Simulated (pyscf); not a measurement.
## cyclic C₃H₄N (SMILES [N]=C1CC1), doublet

Gas-phase minimum from PySCF at ωB97X-D3(BJ)/def2-SVP, one conformer. cyclic C₃H₄N (SMILES [N]=C1CC1) [doublet] lies 30.7 kcal/mol over its isomer H₃C–CH•–C≡N (electronic energy, ωB97M-D3(BJ)/def2-TZVP). 

SMILES: [N]=C1CC1
```xyz
8

N     -0.7331    -0.9485     2.0382
C     -0.7559    -0.7432     0.8321
C     -1.4241    -0.1345    -0.3631
C     -0.1361    -0.9190    -0.5209
H     -1.3829     0.9564    -0.4451
H     -2.3602    -0.5982    -0.6908
H      0.7899    -0.3669    -0.7114
H     -0.1869    -1.9219    -0.9571
```
Charge 0, spin multiplicity 2.

Bonded distances (Å): N1–C2 1.224, C2–C3 1.499, C2–C4 1.498, C3–C4 1.516, C3–H5 1.095, C3–H6 1.095, C4–H7 1.095, C4–H8 1.095. Angles (°): N1–C2–C3 149.6, N1–C2–C4 149.6, C3–C2–C4 60.8, C2–C3–C4 59.6, C2–C3–H5 116.6, C2–C3–H6 116.6, C4–C3–H5 118.4, C4–C3–H6 118.4, H5–C3–H6 115.6, C2–C4–C3 59.6, C2–C4–H7 116.6, C2–C4–H8 116.6, C3–C4–H7 118.4, C3–C4–H8 118.4 (the first ones only).

Properties at ωB97X-D3(BJ)/def2-SVP:

- Harmonic wavenumbers, unscaled = 323, 378, 769, 769, 773, 815, 1046, 1057, 1064, 1134, 1179, 1417, 1456, 1881, 3156, 3158, 3258, 3267 cm⁻¹
- Zero-point energy = 38.5 kcal/mol
- Rotational symmetry number = 2
- Entropy of this conformer at 298 K and 1 atm, rigid rotor and harmonic oscillator, modes under 100 cm⁻¹ raised to 100 = 271.1 J/(mol K)
- Dipole moment = 3.33 D
- Spin expectation value S2 = 0.764

Single-point totals, which compare only within one level (frozen core for MP2 and CC):

| level | total energy (hartree) |
|---|---|
| ωB97X-D3(BJ)/def2-TZVP | -171.50025 |
| PBE/def2-TZVP | -171.21373 |
| r²SCAN/def2-TZVP | -171.33034 |
| B3LYP-D3(BJ)/def2-TZVP | -171.44182 |
| PBE0-D3(BJ)/def2-TZVP | -171.22805 |
| M06-2X/def2-TZVP | -171.35052 |
| ωB97M-D3(BJ)/def2-TZVP | -171.47723 |
| UHF/def2-TZVPP | -170.35282 |
| MP2/def2-TZVPP | -170.98758 |
| CCSD/def2-TZVPP | -171.02914 |
| CCSD(T)/def2-TZVPP | -171.06130 |

The CCSD(T) − MP2 part came from the unnamed code, without density fitting, on the same reference. A UHF reference is spin-contaminated (<S²> up to 0.91), which harms MP2 most.
